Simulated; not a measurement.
The numbers below are computed, except where a source is named.
Ra3+, configuration [Hg] 6p5.

Level of theory: scalar-relativistic Kohn-Sham, PBE, spin-polarised, spherical densities, finite nucleus; open shells are filled with parallel spins first (spin-orbit coupling, left out, can overturn this in heavy ions); Fermi nuclear charge, rms radius 5.7211 fm (a radial shooting solver on a logarithmic mesh with Libxc functionals).

Energy parts (eV):
total: -679227.27
kinetic: 784393.14
electron-nucleus: -1705484.86
Hartree: 253712.57
exchange-correlation: -11848.12

Orbitals (lengths in bohr, moments of r in powers of bohr; r(max) is where P^2 peaks):
| orbital | occ. | eigenvalue (eV) | r(max) | <r> | <r^2> | <r^4> |
|---|---|---|---|---|---|---|
| 1s up | 1 | -104145.0 | 0.008785 | 0.01457 | 0.0002963 | 2.475e-07 |
| 1s down | 1 | -104145.0 | 0.008785 | 0.01457 | 0.0002963 | 2.475e-07 |
| 2s up | 1 | -19162.10 | 0.05166 | 0.06121 | 0.004453 | 0.00003462 |
| 2s down | 1 | -19162.08 | 0.05166 | 0.06121 | 0.004453 | 0.00003462 |
| 2p up | 3 | -16158.72 | 0.04364 | 0.05640 | 0.003896 | 0.00003024 |
| 2p down | 3 | -16158.70 | 0.04364 | 0.05640 | 0.003896 | 0.00003024 |
| 3s up | 1 | -4772.129 | 0.1459 | 0.1579 | 0.02853 | 0.001227 |
| 3s down | 1 | -4772.109 | 0.1459 | 0.1579 | 0.02853 | 0.001227 |
| 3p up | 3 | -3927.876 | 0.1476 | 0.1611 | 0.03012 | 0.001420 |
| 3p down | 3 | -3927.854 | 0.1476 | 0.1611 | 0.03012 | 0.001420 |
| 3d up | 5 | -3142.646 | 0.1204 | 0.1463 | 0.02502 | 0.001092 |
| 3d down | 5 | -3142.625 | 0.1204 | 0.1463 | 0.02502 | 0.001092 |
| 4s up | 1 | -1189.373 | 0.3260 | 0.3439 | 0.1334 | 0.02552 |
| 4s down | 1 | -1189.340 | 0.3260 | 0.3439 | 0.1334 | 0.02551 |
| 4p up | 3 | -912.9763 | 0.3463 | 0.3687 | 0.1543 | 0.03484 |
| 4p down | 3 | -912.9408 | 0.3463 | 0.3687 | 0.1543 | 0.03484 |
| 4d up | 5 | -617.0591 | 0.3502 | 0.3842 | 0.1700 | 0.04479 |
| 4d down | 5 | -617.0196 | 0.3502 | 0.3842 | 0.1700 | 0.04479 |
| 4f up | 7 | -297.2386 | 0.3080 | 0.3876 | 0.1771 | 0.05755 |
| 4f down | 7 | -297.1959 | 0.3080 | 0.3876 | 0.1771 | 0.05753 |
| 5s up | 1 | -266.7481 | 0.6888 | 0.7317 | 0.5983 | 0.5049 |
| 5s down | 1 | -266.6569 | 0.6888 | 0.7317 | 0.5983 | 0.5047 |
| 5p up | 3 | -184.1770 | 0.7651 | 0.8252 | 0.7645 | 0.8423 |
| 5p down | 3 | -184.0895 | 0.7651 | 0.8250 | 0.7640 | 0.8406 |
| 5d up | 5 | -93.6603 | 0.8805 | 0.9939 | 1.125 | 1.951 |
| 5d down | 5 | -93.5068 | 0.8804 | 0.9922 | 1.120 | 1.932 |
| 6s up | 1 | -58.6639 | 1.511 | 1.648 | 3.026 | 13.03 |
| 6s down | 1 | -57.9639 | 1.506 | 1.644 | 3.015 | 12.97 |
| 6p up | 3 | -39.4174 | 1.800 | 1.992 | 4.436 | 28.51 |
| 6p down | 2 | -38.6297 | 1.797 | 1.996 | 4.458 | 28.93 |

The highest occupied level is 6p down at -38.630 eV. The density falls to 0.001 e/bohr^3 at r = 3.73 bohr.

The calculation behind this took 0.24 s on one thread (processor not recorded).
